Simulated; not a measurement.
Reaction (formal exchange of groups at the Sn–Si bond): `[SiH3][SnH]([Cl])[Cl]` + `C=C(F)SC` → `C[S][SnH]([Cl])[Cl]` + `C=C(F)[SiH3]`

Isolated molecules relaxed with PBE0-D4/def2-TZVP; ΔE leaves out vibrations. CCSD(T)/CBS adds triple-zeta CCSD(T) − MP2 to the extrapolated MP2 energy (def2 sets, frozen cores). DFT in def2-TZVPP. def2 core potentials past Kr. For Sn outer-core shells are correlated without core-valence functions, which leaves a few kJ/mol of doubt a bond. Each species was taken in one conformer, which may not be the lowest.

`[SiH3][SnH]([Cl])[Cl]`:

Cartesian coordinates in Å:
```
Si -0.562 0.934 0.890
Sn 0.527 -0.584 -0.861
Cl -1.104 -2.065 -1.624
Cl 2.111 -1.901 0.232
H -1.634 1.719 0.231
H 0.478 1.835 1.444
H -1.118 0.053 1.944
H 1.302 0.010 -2.256
```

`C=C(F)SC`:

Cartesian coordinates in Å:
```
C 0.340 -1.036 1.762
C -0.293 -0.433 0.768
F -1.236 0.488 1.027
S -0.094 -0.807 -0.922
C 0.008 0.852 -1.620
H 1.135 -1.735 1.549
H 0.056 -0.845 2.788
H -0.887 1.425 -1.386
H 0.074 0.720 -2.700
H 0.898 1.371 -1.265
```

`C[S][SnH]([Cl])[Cl]`:

Z-matrix (Å, degrees):
```
C
S 1 1.819
H 1 1.089 2 111.1
H 1 1.089 2 111.1 3 123.4
H 1 1.090 2 105.8 3 -118.3
Sn 2 2.361 1 98.9 3 -61.8
Cl 6 2.322 2 108.6 1 -55.9
Cl 6 2.322 2 108.6 1 56.3
H 6 1.695 2 115.4 1 -179.8
```

`C=C(F)[SiH3]`:

```xyz
9

C    -1.473    0.333   -0.452
C    -0.552   -0.281    0.273
F    -0.943   -1.170    1.217
Si    1.308   -0.062    0.146
H    -2.530    0.142   -0.308
H    -1.172    1.045   -1.209
H     1.569    0.935   -0.921
H     1.846    0.418    1.444
H     1.945   -1.359   -0.190
```

| species | BLYP energy (Eh) |
| --- | --- |
| `[SiH3][SnH]([Cl])[Cl]` | -1426.65020 |
| `C=C(F)SC` | -615.36917 |
| `C[S][SnH]([Cl])[Cl]` | -1573.48356 |
| `C=C(F)[SiH3]` | -468.55320 |

Q: Work out ΔE.

A: ΔE = (-1573.48356) + (-468.55320) − (-1426.65020) − (-615.36917) = -0.01739 Eh = -45.7 kJ/mol. CCSD(T)/CBS gives -58.1 kJ/mol.

Largest T1 diagnostic among the species: 0.013.

The D4 term adds −4.1 kJ/mol with B3LYP and −2.3 kJ/mol with PBE0; it sums over pairs of atoms, weighted by their polarisabilities, and B3LYP, whose exchange is more repulsive, gets the larger term. From PBE to PBE0 (25 % exact exchange), in def2-TZVPP and without D4, ΔE moves by −3.6 kJ/mol.

B3LYP here is the variant with VWN-RPA as its local correlation; programs differ in this.

Wall-clock times of runs on species here (8 to 10 atoms): PBE0-D4/def2-TZVPP single point (4 runs), 2.3 to 6 s each on 2 to 4 threads; PBE0-D4/def2-TZVP relaxation (4 runs), 21 to 51 s each on 2 to 4 threads; CCSD(T)/def2-TZVPP single point (4 runs), 13 s to 2 min each on 2 to 4 threads, plus one NVIDIA H100 GPU for one of the runs; PBE0-D4/def2-TZVP vibrational analysis (3 runs), 88 s to 1.8 min each on 2 to 4 threads. They ran on Arm Neoverse V2 or Intel Xeon Platinum 8488C (where recorded). Some hosts and some GPUs were shared, and the program was a development build.
